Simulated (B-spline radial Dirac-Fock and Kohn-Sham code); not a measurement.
## Ionisation of each subshell: Ac⁶⁵⁺

System: the Ac⁶⁵⁺ ion in the configuration [Ar] 3d6; nuclear rms radius 5.6697 fm (A = 227).

The computed values come from a radial finite-basis atomic code: Dirac-Fock ΔSCF + Breit + QED. No correlation. Energies are counted from the vacuum level.

All terms are in eV, carry their sign (relaxation lowers the binding energy) and add up to the binding energy; ⟨r⟩ is the mean radius of the orbital in the initial state.

| subshell | −ε (Koopmans) | relaxation | Gaunt | retardation | QED | binding energy | ⟨r⟩ (bohr) |
| --- | --- | --- | --- | --- | --- | --- | --- |
| K | 112180.1 | -49.86 | -472.16 | 44.96 | -227.99 | 111475.0 | 0.014 |
| L1 | 24540.8 | -15.52 | -57.45 | 4.33 | -37.44 | 24434.8 | 0.059 |
| L2 | 23808.3 | -19.67 | -94.99 | 8.76 | -2.60 | 23699.8 | 0.048 |
| L3 | 20521.8 | -15.65 | -61.02 | 13.93 | -4.93 | 20454.2 | 0.058 |
| M1 | 9179.9 | -2.26 | -13.54 | 1.23 | -9.60 | 9155.8 | 0.149 |
| M2 | 8866.9 | -2.86 | -21.95 | 2.01 | -1.08 | 8843.1 | 0.140 |
| M3 | 8042.8 | -2.13 | -14.21 | 3.52 | -1.56 | 8028.4 | 0.155 |
| M4,5 | 7511.9 | -2.97 | -8.50 | 1.36 | 0.20 | 7502.0 | 0.138 |

For the deepest level, K (1s), the Breit terms make up -0.383 % of the binding energy, QED -0.205 % and orbital relaxation -0.045 %.

Spin-orbit splittings: 2p 3245.7 eV, 3p 814.7 eV.

Going to the tabulated ground configuration of the next ion removes an electron from M4,5 (3d), computed at 7502.0 eV. NIST lists 7430 ± 30 eV as the ionisation energy of this species (theoretical), -72.03 eV from the computed value. Where a p, d or f shell is open in either ion the computed value averages over both j values and all terms, while the table refers to the lowest levels; that difference holds spin-orbit splitting (largest in heavy or highly charged ions), term energies where several electrons share open shells, and correlation, and it can reach 10 % or more.
